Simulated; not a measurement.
All-electron atom: Pa XXXII in [Kr] 4d10 4f14. All-electron calculation, Dirac Kohn-Sham, PBE, spin-unpolarised, spherical densities, point nucleus. Program: a radial shooting solver on a logarithmic mesh with Libxc functionals.

Unscreened Slater integrals over Kohn-Sham orbitals (eV). Large and small components are both included.

\begin{tabular}{lr}
integral & value \\ \hline
F0(4f7/2,4f7/2) & 70.873 \\
F2(4f7/2,4f7/2) & 36.985 \\
F4(4f7/2,4f7/2) & 23.989 \\
F6(4f7/2,4f7/2) & 17.502 \\
F0(4f7/2,4f5/2) & 71.340 \\
F2(4f7/2,4f5/2) & 37.169 \\
F4(4f7/2,4f5/2) & 24.094 \\
G2(4f7/2,4f5/2) & 36.829 \\
G4(4f7/2,4f5/2) & 23.884 \\
G6(4f7/2,4f5/2) & 17.425 \\
F0(4f7/2,4d5/2) & 68.831 \\
F2(4f7/2,4d5/2) & 34.340 \\
F4(4f7/2,4d5/2) & 22.289 \\
G1(4f7/2,4d5/2) & 36.950 \\
G3(4f7/2,4d5/2) & 24.840 \\
G5(4f7/2,4d5/2) & 18.052 \\
F0(4f7/2,4d3/2) & 69.863 \\
F2(4f7/2,4d3/2) & 34.992 \\
G3(4f7/2,4d3/2) & 25.480 \\
G5(4f7/2,4d3/2) & 18.468 \\
F0(4f5/2,4f5/2) & 71.821 \\
F2(4f5/2,4f5/2) & 37.368 \\
F4(4f5/2,4f5/2) & 24.212 \\
F0(4f5/2,4d5/2) & 69.246 \\
F2(4f5/2,4d5/2) & 34.377 \\
F4(4f5/2,4d5/2) & 22.260 \\
G1(4f5/2,4d5/2) & 36.630 \\
G3(4f5/2,4d5/2) & 24.640 \\
G5(4f5/2,4d5/2) & 17.910 \\
F0(4f5/2,4d3/2) & 70.301 \\
F2(4f5/2,4d3/2) & 35.057 \\
G1(4f5/2,4d3/2) & 38.221 \\
G3(4f5/2,4d3/2) & 25.550 \\
F0(4d5/2,4d5/2) & 67.925 \\
F2(4d5/2,4d5/2) & 34.662 \\
F4(4d5/2,4d5/2) & 23.446 \\
F0(4d5/2,4d3/2) & 68.868 \\
F2(4d5/2,4d3/2) & 35.036 \\
G2(4d5/2,4d3/2) & 34.792 \\
G4(4d5/2,4d3/2) & 23.542 \\
F0(4d3/2,4d3/2) & 69.867 \\
F2(4d3/2,4d3/2) & 35.503 \\
\end{tabular}

Timing: the calculation behind this took 0.14 s of wall time on one thread (processor not recorded).
